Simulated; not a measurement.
Consider the ligand exchange at a B–S bond: `B[S][AlH2]` + `CN[SiH2]Cl` → `BN(C)[SiH2]Cl` + `[AlH2][SH]`.

Calculated with an electronic-structure code (gas phase, PBE0-D4/def2-TZVP geometries, no zero-point term in ΔE). CCSD(T)/CBS adds triple-zeta CCSD(T) − MP2 to the extrapolated MP2 energy (def2 sets, frozen cores). This one scheme is used for every species. DFT in def2-TZVPP. B3LYP here is the variant with VWN-RPA as its local correlation; programs differ in this. One conformer a species, not always the lowest.

`B[S][AlH2]`:

```xyz
7

B     0.071   -1.534   -0.166
S     0.919   -0.184   -0.974
Al   -0.002    1.512    0.093
H    -0.736   -1.339    0.692
H     0.346   -2.639   -0.521
H    -1.082    1.229    1.207
H     0.484    2.955   -0.331
```

`CN[SiH2]Cl`:

Z-matrix (Å, degrees):
```
C
N 1 1.450
H 1 1.096 2 113.1
H 1 1.093 2 110.8 3 -122.0
H 1 1.093 2 109.4 3 119.9
Si 2 1.697 1 123.8 3 -88.7
H 2 1.008 1 113.6 3 65.8
Cl 6 2.075 2 114.8 1 68.9
H 6 1.479 2 108.8 1 -48.4
H 6 1.479 2 108.1 1 -172.4
```

`BN(C)[SiH2]Cl`:

Cartesian coordinates in Å:
```
B 0.915 0.409 1.321
N 0.094 0.151 0.218
C -0.565 1.221 -0.524
Si -0.180 -1.473 -0.330
Cl 0.579 -1.711 -2.228
H 1.066 1.540 1.688
H 1.446 -0.507 1.879
H -0.362 2.177 -0.042
H -1.648 1.069 -0.555
H -0.201 1.264 -1.554
H -1.637 -1.718 -0.444
H 0.493 -2.422 0.574
```

`[AlH2][SH]`:

Cartesian coordinates in Å:
```
Al -0.127 -0.500 -0.397
S -0.125 1.582 0.253
H -0.808 -0.804 -1.789
H 0.539 -1.591 0.533
H 0.521 1.314 1.400
```

```tsv
level	ΔE (kcal/mol)	difference from CCSD(T)/CBS
LDA (SPW92)	-14.9	-1.1
PBE0-D4	-12.8	1.0
B3LYP-D4	-14.1	-0.3
BHLYP-D4	-14.1	-0.3
ωB97X-V	-13.6	0.2
B2PLYP	-13.7	0.1
PBE	-12.3	1.5
PBE0	-12.3	1.5
r2SCANh	-13.0	0.8
BHLYP	-13.6	0.2
CCSD(T)/def2-SVP	-16.0	-2.2
HF/def2-TZVPP	-13.0	0.8
SCS-MP2/def2-TZVPP	-14.1	-0.3
MP2/def2-QZVPP	-13.6	0.2
SCS-MP2/def2-QZVPP	-13.8	0.0
MP2/CBS(def2)	-13.4	0.4
CCSD(T)/CBS	-13.8	0
```

Largest T1 diagnostic among the species: 0.014.

At CCSD(T), def2-SVP lies −2.2 kcal/mol from the extrapolated value and def2-TZVPP −0.6 kcal/mol. The D4 term adds −0.8 kcal/mol with B3LYP and −0.5 kcal/mol with PBE0; it sums over pairs of atoms, weighted by their polarisabilities, and B3LYP, whose exchange is more repulsive, gets the larger term.

CCSD(T)/CBS has its own doubt, a few kJ/mol and more with outer-core shells, so smaller differences from it don't rank the levels.

Wall times of runs on species here (5 to 12 atoms): CCSD(T)/def2-SVP single point (4 runs), 0.5 to 4.8 s each; PBE0-D4/def2-TZVPP single point (4 runs), 1.6 to 3.6 s each; wB97X-V/def2-TZVPP single point (4 runs), 5.5 to 9 s each; PBE0-D4/def2-TZVP relaxation (4 runs), 9 to 40 s each; CCSD(T)/def2-TZVPP single point (4 runs), 5.5 s to 2 min each; PBE0-D4/def2-TZVP vibrational analysis (4 runs), 32 s to 3.1 min each. They ran on 2 to 4 threads of Arm Neoverse V1 or Intel Xeon Platinum 8259CL (where recorded). Some hosts were shared with other jobs. The program was a development build.
